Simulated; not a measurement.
Computed order of ionisation of oganesson. At each step one electron was removed from each of the four highest sub-shells of the ion before, moves of one valence electron (up to charge 6) and the configuration listed by NIST were tried, and the lowest configuration was kept. All-electron calculation, Dirac Kohn-Sham, PBE, spin-unpolarised, spherical densities, finite nucleus; Fermi nuclear charge, rms radius of each element as measured or else 0.836 A^(1/3) + 0.57 fm. Program: a radial shooting solver on a logarithmic mesh with Libxc functionals. Sub-shells are occupied by j as written (lower j first in brackets).

| species | lowest configuration found | margin to the next tried (eV) | IE (eV) |
|---|---|---|---|
| Og28+ | [Hg] 5f(5/2: 6, 7/2: 4) | 11.877 | 808.27 |
| Og29+ | [Hg] 5f(5/2: 6, 7/2: 3) | 12.138 | 847.51 |
| Og30+ | [Hg] 5f(5/2: 6, 7/2: 2) | 12.402 | 887.28 |
| Og31+ | [Hg] 5f(5/2: 6, 7/2: 1) | 12.668 | 927.57 |
| Og32+ | [Hg] 5f(5/2: 6, 7/2: 0) | 12.938 | 978.26 |
| Og33+ | [Xe] 4f14 5d10 5f(5/2: 6, 7/2: 0) 6s1 | 3.326 | 1010.4 |
| Og34+ | [Xe] 4f14 5d10 5f(5/2: 6, 7/2: 0) | 7.062 | 1053.6 |
| Og35+ | [Xe] 4f14 5d10 5f(5/2: 5, 7/2: 0) | 226.19 | 1096.2 |
| Og36+ | [Xe] 4f14 5d10 5f(5/2: 4, 7/2: 0) | 226.78 | 1139.3 |
| Og37+ | [Xe] 4f14 5d10 5f(5/2: 3, 7/2: 0) | 227.32 | 1182.9 |
| Og38+ | [Xe] 4f14 5d10 5f(5/2: 2, 7/2: 0) | 227.82 | 1227.0 |
| Og39+ | [Xe] 4f14 5d10 5f(5/2: 1, 7/2: 0) | 228.28 | 1271.6 |

Spin polarisation and multiplet splitting are left out, so open shells lie too high by an amount that depends on their filling.

Run times: 13 timed runs behind this took 0.18 to 0.27 s of wall time each (median 0.19 s), on one thread (processor not recorded).
